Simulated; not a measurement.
The numbers below are computed, except where a source is named.
Pt, configuration [Xe] 4f14 5d8 6s2 (not the ground configuration). Code: a radial shooting solver on a logarithmic mesh with Libxc functionals. Model: scalar-relativistic Kohn-Sham, AM05, spin-unpolarised, spherical densities, point nucleus.

Normalised radial functions P(r) = r R(r), r in bohr:

r,4f,5p,6s
0.001858,0.0000,0.0063,0.0372
0.002518,0.0000,0.0104,0.0448
0.003413,0.0000,0.0170,0.0527
0.004625,0.0000,0.0278,0.0598
0.006268,0.0000,0.0447,0.0642
0.008496,0.0001,0.0706,0.0633
0.01151,0.0002,0.1084,0.0532
0.0156,0.0006,0.1592,0.0304
0.02115,0.0019,0.2190,-0.0065
0.02866,0.0053,0.2725,-0.0526
0.03884,0.0148,0.2874,-0.0916
0.05264,0.0387,0.2171,-0.0957
0.07135,0.0947,0.0290,-0.0400
0.09747,0.2163,-0.2413,0.0670
0.1321,0.4325,-0.4065,0.1413
0.179,0.7558,-0.2542,0.0841
0.2426,1.1242,0.2151,-0.0957
0.3288,1.3866,0.5887,-0.2043
0.4457,1.3905,0.3726,-0.0581
0.604,1.1229,-0.3700,0.2249
0.8186,0.7206,-1.0113,0.3067
1.109,0.3574,-1.0693,0.0334
1.503,0.1312,-0.6804,-0.3877
2.038,0.0337,-0.2765,-0.6493
2.762,0.0056,-0.0695,-0.6352
3.743,0.0005,-0.0098,-0.4335
5.072,0.0000,-0.0006,-0.2090
6.874,0.0000,0.0000,-0.0681
9.316,0.0000,0.0000,-0.0136

4f: eigenvalue -73.027 eV, 0 radial nodes, <r> = 0.516 bohr, 90 % of the charge inside 0.833 bohr. 5p: eigenvalue -58.599 eV, 3 radial nodes at r = 0.0739, 0.214, 0.526 bohr, <r> = 1.10 bohr, 90 % of the charge inside 1.60 bohr. 6s: eigenvalue -6.490 eV, 5 radial nodes at r = 0.0202, 0.0809, 0.209, 0.475, 1.14 bohr, <r> = 2.81 bohr, 90 % of the charge inside 4.21 bohr.

Time and hardware: the run behind this took 0.18 s on one thread (processor not recorded).
